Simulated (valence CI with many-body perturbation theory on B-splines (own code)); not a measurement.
At⁷⁷⁺: one-electron terms

Calculated by relativistic CI+MBPT: six valence electrons over a frozen Dirac-Fock core [He], a basis of 9 s, 9 p, 8 d, 6 f, 3 g, 1 h functions for each j, with the one-electron correlation potential Σ1 (screened to all orders), the two-electron term Σ2, the three-electron term Σ3, Breit, model QED; selected single and double excitations, second order for the rest, scaled by the run's own slope (own B-spline code, finite nucleus).

The last digits are not significant, and no measured levels were compared; by estimate large intervals hold to a few tenths of a per cent, small ones and those within an open d or f shell to about a per cent. Among the levels kept, up to 1900 cm⁻¹ of a level comes from second order outside the variational space, and about a tenth of that is noise between levels of different J, which matters for small intervals.

These are the spectroscopic orbitals of the CI (the correlating ones are not listed), shaped by the core and the other valence electrons. h is the expectation value of the core's Dirac-Fock operator, without the valence repulsion; Σ1 is computed up to l = 3 at one energy for each symmetry, that of its lowest orbital but kept below the first core excitation, so for empty shells it is not the orbital's own correlation shift; Breit and QED include the response of the core, and the two lowest orbitals of each symmetry also the frequency dependence of Breit exchange, which makes a step in that column.

```
Orbital  h (hartree)  Σ1 (cm⁻¹)  Breit (cm⁻¹)  QED (cm⁻¹)  ⟨r⟩ (bohr)
  2s1/2      -999.18      -1669        201699      264160     0.06215
  3s1/2      -429.37       -424         54212       74430      0.1483
  4s1/2      -235.84       -167         21035       30066      0.2733
  5s1/2       -148.5      -82.1         10397       14978      0.4366
  2p1/2      -989.89      -5284        409101       24638     0.05066
  3p1/2      -426.74      -1231        105084        5152      0.1378
  4p1/2      -234.75       -475         40328        1971      0.2636
  5p1/2      -147.96       -232         19835         963      0.4278
  2p3/2      -883.58      -2533        114645       42440     0.05939
  3p3/2      -395.12       -602         32469       11165      0.1503
  4p3/2      -221.57       -235         17157        4501      0.2804
  5p3/2      -141.28       -116          8638        2254      0.4486
  3d3/2      -394.11       -260          3446        -113      0.1269
  4d3/2      -221.14       -115          1906         146      0.2577
  5d3/2      -141.06      -59.9           900         114      0.4268
  3d5/2      -385.83       -204          1082        3240      0.1308
  4d5/2      -217.62      -89.2           602        1534      0.2626
  5d5/2      -139.26      -46.3           278         820      0.4327
  4f5/2      -217.43      -18.8          18.3        -379      0.2258
  5f5/2      -139.17      -10.8          15.2        -182      0.3963
  4f7/2      -215.76      -17.1           5.6         359      0.2284
  5f7/2      -138.31       -9.7           4.7         197      0.3993
  5g7/2      -138.28                      0.1        -124      0.3485
  5g9/2      -137.78                      0.0          99      0.3504
```

Among the shells of the start configuration 2s2 2p4, Σ1 is largest in size for 2p1/2, where it is 0.0024 % of h.

Lowest root of each symmetry, sizes in configuration state functions:

| J | Parity | Roots | Reference | Variational | Second order | Change by selected CI (cm⁻¹) | Change by second order (cm⁻¹) |
| --- | --- | --- | --- | --- | --- | --- | --- |
| 0 | even | 8 | 30 | 54872 | 78109 | -64863 | -1 |
| 1 | even | 8 | 67 | 59999 | 237011 | -56461 | -138 |
| 2 | even | 10 | 76 | 59989 | 403386 | -62646 | -243 |
| 3 | even | 5 | 53 | 59988 | 387373 | -53056 | -385 |
| 4 | even | 1 | 28 | 44165 | 172658 | -57162 | -31 |
| 0 | odd | 5 | 24 | 38495 | 69915 | -60665 | -3 |
| 1 | odd | 10 | 61 | 60000 | 257664 | -71785 | -220 |
| 2 | odd | 9 | 66 | 59994 | 385636 | -64959 | -640 |
| 3 | odd | 5 | 49 | 59991 | 412572 | -55404 | -585 |
| 4 | odd | 2 | 28 | 59079 | 266549 | -53162 | -57 |
| 5 | odd | 1 | 12 | 44608 | 64499 | -58118 | -22 |

The calculation behind this took 5.1 min of wall time on one thread of Intel Xeon at 2.3 GHz. The host was shared, so the time is rough.
